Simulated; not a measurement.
Md III, configuration [Rn] 5f13 (the NIST ground configuration). Calculated with a radial shooting solver on a logarithmic mesh with Libxc functionals: scalar-relativistic Kohn-Sham, BLYP, spin-unpolarised, spherical densities, finite nucleus; Fermi nuclear charge, rms radius 5.89 fm (estimated from 0.836 A^(1/3) + 0.57 fm).

Normalised radial functions P(r) = r R(r), r in bohr:

r,4f,6p,5f
0.001606,0.0000,0.0066,0.0000
0.002142,0.0000,0.0103,0.0000
0.00288,0.0000,0.0161,0.0000
0.003841,0.0000,0.0248,0.0000
0.005164,0.0001,0.0380,0.0000
0.006943,0.0002,0.0570,0.0001
0.00926,0.0005,0.0822,0.0002
0.01245,0.0014,0.1145,0.0005
0.01674,0.0041,0.1487,0.0015
0.02232,0.0109,0.1729,0.0041
0.03001,0.0288,0.1682,0.0107
0.04035,0.0725,0.1084,0.0269
0.05382,0.1665,-0.0131,0.0616
0.07236,0.3593,-0.1658,0.1319
0.09651,0.6832,-0.2398,0.2469
0.1298,1.1549,-0.1215,0.4035
0.1745,1.6496,0.1636,0.5345
0.2327,1.9207,0.3331,0.5174
0.3128,1.7686,0.1132,0.2384
0.4206,1.2212,-0.3427,-0.2749
0.561,0.6104,-0.4588,-0.7803
0.7542,0.1964,0.0214,-1.0353
1.014,0.0375,0.6700,-0.9555
1.352,0.0040,0.9374,-0.7007
1.818,0.0002,0.7632,-0.4248
2.425,0.0000,0.4211,-0.2223
3.261,0.0000,0.1511,-0.0945
4.384,0.0000,0.0322,-0.0302

4f: eigenvalue -607.38 eV, 0 radial nodes, <r> = 0.300 bohr, 90 % of the charge inside 0.459 bohr. 6p: eigenvalue -40.083 eV, 4 radial nodes at r = 0.0524, 0.149, 0.337, 0.747 bohr, <r> = 1.58 bohr, 90 % of the charge inside 2.29 bohr. 5f: eigenvalue -20.176 eV, 1 radial node at r = 0.363 bohr, <r> = 1.08 bohr, 90 % of the charge inside 1.74 bohr.

The calculation behind this needed 0.18 s (wall time) on one thread (processor not recorded).
